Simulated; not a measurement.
Correlation energies from several functionals, in hartree. Species: Ce28+ [Ar] 3d10 4s2; Fr4+ [Hg] 6p3. All-electron calculation, non-relativistic Kohn-Sham, LDA (Slater exchange, Perdew-Wang correlation), spin-polarised, spherical densities, point nucleus. Program: a radial shooting solver on a logarithmic mesh with Libxc functionals. Every spin shell is full or empty, so the densities are truly spherical. Functionals are evaluated on that one density, not self-consistently.

| functional | Ce28+ | Fr4+ |
|---|---|---|
| PW92 | -3.5240 | -8.8839 |
| PZ | -3.5318 | -8.8909 |
| Wigner | -1.6592 | -4.4542 |
| Chachiyo | -3.4952 | -8.7901 |
| PBE | -1.6767 | -5.2235 |
| LYP | -1.6638 | -4.5721 |
| PW91 | -1.8846 | -5.6096 |
| SCAN | -1.6927 | -5.2536 |
| B95 | -2.3058 | -6.5364 |
| Tao-Mo | -1.6171 | -5.1114 |

Timing: of two timed runs behind this, the shorter took 0.23 s of wall time and the longer 0.42 s, on one thread (processor not recorded).
